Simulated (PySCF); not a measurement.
Job for PySCF: R-MP2/6-31G* on AlH5O2 (SMILES O.[OH][AlH2]), a point of a bond scan (R = 1.901 Å).

```python
from pyscf import gto, scf, dft, mp
from pyscf.data.elements import chemcore

mol = gto.M(
    atom='''
    Al    0.63692755   -0.33807425   -0.21650134
    H     1.29050557   -1.86945135    0.70017067
    H     1.63708861    0.67314437   -0.92459902
    O    -0.97879255   -0.43238693   -0.86834801
    H    -1.40640006   -1.25386387   -1.10928588
    O    -0.12701361    0.91550239    1.16270811
    H    -1.04335860    0.90073738    0.82909523
    H     0.19748522    1.82424557    1.11703438
    ''',
    basis='6-31g*',
    cart=True,
    charge=0, spin=0, verbose=3, max_memory=1800)
mf = scf.RHF(mol)
mf.conv_tol = 1e-8
mf.max_cycle = 100
mf.kernel()
if not mf.converged:
    mf = mf.newton().run(mf.mo_coeff, mf.mo_occ)
pt = mp.MP2(mf, frozen=chemcore(mol)).run()
```

Program output:

```
converged SCF energy = -394.569230350004
E(RMP2) = -394.998342771692  E_corr = -0.429112421688514
E(SCS-RMP2) = -394.991429999281  E_corr = -0.422199649277039
```

Self-consistency was reached.

Cost: around 0.8 core-seconds (rough).
